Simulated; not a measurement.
```yaml
crystal:
  periodic: [false, false, false]
  atoms:
    - {symbol: Nb, position_ang: [0.111567, -0.000158, 0.078145]}
    - {symbol: O, position_ang: [0.157728, -0.014903, 1.803993]}
    - {symbol: O, position_ang: [1.749352, 0.008537, -0.468172]}
    - {symbol: Cl, position_ang: [-1.015530, 1.981625, -0.689648]}
    - {symbol: Cl, position_ang: [-1.003117, -1.975101, -0.724318]}
basis:
  gaussian: {orbitals: def2-mTZVP, final_grid: {core_spheres: 8, valence_spheres: 7, degree: 23}}
total_charge: -1
hamiltonian: {xc: {name: HF}}
correlation: {active_space: {window: {electrons: 6, orbitals: 2}}}
output: {forces: true}
```

```sh
$ dft run in.yaml --threads 4 --pin off --events-out ev --progress --plain --max-ram 3916MiB
```

Shortened log:

```
Functional definition: HF
1170 factors; integrals over basis functions are off by at most 4.0e-4 eV
mean field evaluation 1: about -30615.4123 eV, gradient 6.7e1 eV
mean field evaluation 2: about -30615.4802 eV, gradient 6.7e1 eV
mean field evaluation 4: about -30624.9064 eV, gradient 3.4e0 eV
mean field evaluation 8: about -30624.9556 eV, gradient 3.7e-1 eV
mean field evaluation 16: about -30624.9568 eV, gradient 2.2e-6 eV
mean field -30624.95679787 eV, -1125.4464039805 hartree, gradient 2.2e-6 eV, S^2 0.000000; 0 other end points of the search recorded, 0 dependent functions left out
reference -30624.95679787 eV, -1125.4464039805 hartree; 32, 32 occupied and 93, 93 virtual orbitals, 1170 factors
Error: 6 electrons in 2 orbitals form no window around the highest filled level of the reference
```

What is wrong with this run?

The active space doesn't fit the electrons. The run stopped with an error.

The run behind this (5 atoms in its input) lasted 0.9 s of wall time on 4 threads of Arm Neoverse V1. The host was shared, and the program was a development build.
